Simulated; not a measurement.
A geometry optimisation was started from the structure below. Ge2H8Si (intended: SMILES [GeH3][SiH2][GeH3]), torsions set: H4-Ge1-Si2-Ge3 = -120 deg, Ge1-Si2-Ge3-H9 = 60 deg.

```xyz
11

Ge     1.5457     0.8931     0.7005
Si    -0.0820    -0.7481     0.6336
Ge    -1.4857    -0.3519    -1.1608
H      2.9447     0.2390     0.5696
H      1.3216     1.8839    -0.4702
H      1.4498     1.6542     2.0473
H     -0.8598    -0.7193     1.8811
H      0.5542    -2.0645     0.4780
H     -0.6601    -0.3802    -2.4723
H     -2.1464     1.0404    -0.9959
H     -2.5818    -1.4467    -1.2109
```
Charge 0, spin multiplicity 1.

### Question
What does the optimisation end at, by PBE-D3(BJ)/def2-TZVP, restricted as run?

### Answer
After 8 energy evaluations the energy has fallen by 2.40 kcal/mol and the intended bonds are there. The end point (Cs): first-order saddle, 81i cm⁻¹. The set torsions now read -120, 60°. The lowest imaginary mode moves mainly H6, H4, H5. The symmetry of the start probably held the run here.
Pushed off the saddle, the structure relaxes by a further 0.69 kcal/mol and now the bonds are those of the previous point (now against before: another conformation, Ge–Si–Ge–H torsions 59/60/180° against 0/59/60/120/180°). The end point (C2v): minimum. The set torsions now read 180, 60°.

Final geometry:
Bond lengths (Å): Ge1–Si2 2.388, Ge1–H4 1.548, Ge1–H5 1.548, Ge1–H6 1.548, Si2–Ge3 2.389, Si2–H7 1.498, Si2–H8 1.498, Ge3–H9 1.548, Ge3–H10 1.548, Ge3–H11 1.548; angles (°): Si2–Ge1–H4 111.4, Si2–Ge1–H5 110.2, Si2–Ge1–H6 110.2, H4–Ge1–H5 108.4, H4–Ge1–H6 108.4, H5–Ge1–H6 108.1, Ge1–Si2–Ge3 110.8, Ge1–Si2–H7 109.5, Ge1–Si2–H8 109.5, Ge3–Si2–H7 109.5, Ge3–Si2–H8 109.5, H7–Si2–H8 108.1, Si2–Ge3–H9 110.2, Si2–Ge3–H10 110.2, Si2–Ge3–H11 111.4, H9–Ge3–H10 108.1, H9–Ge3–H11 108.4, H10–Ge3–H11 108.4.

Bonds are judged by distance (1.2 times the sum of covalent radii, 1.32 for bridging hydrogen, 1.5 where pieces are held stiffly; atoms across a flat four-ring of two O, N, S or halogen bridges, and doubly bridged s-block atoms, are not joined).
